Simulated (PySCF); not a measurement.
# Ionisation energy of Fm⁸⁸⁺ by level of theory

Fm⁸⁸⁺ [Ne] 3s2 (1S) → Fm⁸⁹⁺ [Ne] 3s1 (2S), as a difference of total energies. All numbers are calculated (PySCF 2.14, scalar relativity by spin-free X2C-1e, in an uncontracted even-tempered set (16 s from 36 bohr⁻², ratio 2.5; 13 p from 46 bohr⁻², ratio 2.5; 4 d from 170 bohr⁻², ratio 2.7; 4 f from 250 bohr⁻², ratio 2.7)). Correlated levels: outer shells: 1s2 frozen; virtual orbitals above 40 to 60 times the deepest correlated orbital energy dropped. The calculations carry no spin-orbit coupling.

```json
{"method": "UHF", "ionisation energy (eV)": "14862.4"}
{"method": "MP2 (outer shells)", "ionisation energy (eV)": "14865.3"}
{"method": "SCS-MP2 (outer shells)", "ionisation energy (eV)": "14865.5"}
{"method": "CCSD (outer shells)", "ionisation energy (eV)": "14865.4"}
{"method": "CCSD(T) (outer shells)", "ionisation energy (eV)": "14865.4"}
```

**Question.** How much does correlation contribute at CCSD(T) (outer shells)?

**Answer.** 14865.4 − (14862.4) = 3.0 eV, measured against UHF.

Breit and QED terms and the two-electron picture change are absent.

For comparison: 14800 ± 300 eV (theoretical estimate listed by NIST; NIST Atomic Spectra Database, ionization energies).
